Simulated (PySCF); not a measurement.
## Spinor energies of Cf⁸²⁺ (californium, charge +82)

Start: [Ne] 3s2 3p4; 3p1/2 filled at m_j = -1/2, +1/2; 3p3/2 filled at m_j = +1/2, +3/2. Calculated with PySCF 2.14 in an uncontracted even-tempered set (17 s from 35 bohr⁻², ratio 2.4; 15 p from 45 bohr⁻², ratio 2.4; 4 d from 150 bohr⁻², ratio 2.6; 4 f from 230 bohr⁻², ratio 2.6): generalised Hartree-Fock with the X2C-1e Hamiltonian and a Gaussian nucleus; one run each with spin-orbit coupling (SO) switched off, then screened by Boettger's factors.

```csv
spinor shell,electrons,"ε, spin-free (eV)","ε, screened SO (eV)",weight of nominal j (screened SO),"rms radius, screened SO (bohr)"
1s1/2,2,-143748.6,-143615.3,1.000,0.0138
2s1/2,2,-33809.0,-33762.2,1.000,0.0555
2p1/2,2,-28940.2,-32944.4,1.000,0.0461
3s1/2,2,-13421.5,-13405.7,1.000,0.136
3p1/2,2,-12041.1,-13098.8,1.000,0.127
3p3/2,2,-12041.1,-11661.7,1.000,0.144
```

Problem. Where does 2p3/2 lie, and what is the 2p spin-orbit splitting (screened SO)?

Solution. At -27573.3 eV, 5371.1 eV above 2p1/2.

```csv
quantity,spin-free,screened SO
E (hartree),-23840.92101,-23994.62994
M_J,2,2
⟨J²⟩,6.000,6.000
⟨L²⟩,2.000,3.445
⟨S²⟩,2.000,1.483
```

Each row is a mean over spinors that exchange with the open shell spreads, by up to 54.033 eV (3s1/2).

Breit and QED terms are absent; they matter most for the inner s and p1/2 levels.

Densities and radii are taken from the X2C orbitals without a picture-change correction, which distorts them close to the nucleus.

Without spin-orbit coupling the j labels of p, d and f shells carry no meaning; the spin-free column gives the mean over the occupied spinors of each nl shell.

Time and hardware: of two timed runs behind this, the shorter took 7.8 s of wall time and the longer 15 s, on one thread of AMD EPYC 7R43. The hosts were shared with other jobs, which can slow a run. Work shared with other runs, such as the integrals, isn't counted.
